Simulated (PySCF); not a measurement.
PySCF input file for Al2(mu-Br)2(H)4 (Al2Br2H4), SMILES [Br][AlH2].[Br][AlH2] (of the two monomers; the molecule is their bridged dimer), neutral, multiplicity 1, PBE0/pcSseg-1. Geometry optimised at B3LYP-D3(BJ)/def2-SVP. The isomer is the one that the SMILES or the coordinates give; other isomers of the formula were not compared.

```python
import numpy as np
from pyscf import gto, scf, dft
from pyscf.prop.nmr import rks as nmr

mol = gto.M(
    atom='''
    Al    1.72522964    0.00000000    0.01429684
    Al   -1.72522965    0.00000000    0.01429684
    Br    0.00000000    1.79534503   -0.00662586
    H     2.43671508   -0.00000000   -1.38729870
    H     2.40124170    0.00000000    1.43334484
    Br    0.00000000   -1.79534503   -0.00662586
    H    -2.43671508   -0.00000000   -1.38729871
    H    -2.40124170    0.00000000    1.43334483
    ''',
    basis='pcSseg-1',
    charge=0,
    spin=0,
    max_memory=1600,
    verbose=3,
)
mf = dft.RKS(mol, xc='pbe0')
mf.grids.level = 3
mf.conv_tol = 1e-10
mf.max_cycle = 100
mf.kernel()
n = nmr.NMR(mf)
n.verbose = 2
n.max_cycle_cphf = 60
sigma = n.kernel()
print('atom   isotropic/ppm   span/ppm')
for i, s in enumerate(sigma):
    w = np.linalg.eigvalsh((s + s.T) / 2)
    print(f'{mol.atom_symbol(i):2s}{i + 1:3d} {w.mean():14.3f} {w[2] - w[0]:11.3f}')
```

It prints:

```
converged SCF energy = -5634.3158399992
atom   isotropic/ppm   span/ppm
Al  1        406.783     154.913
Al  2        406.783     154.913
Br  3       2672.560     401.588
H   4         26.309       9.393
H   5         26.300       9.369
Br  6       2672.560     401.588
H   7         26.309       9.393
H   8         26.300       9.369
```

The run converged.
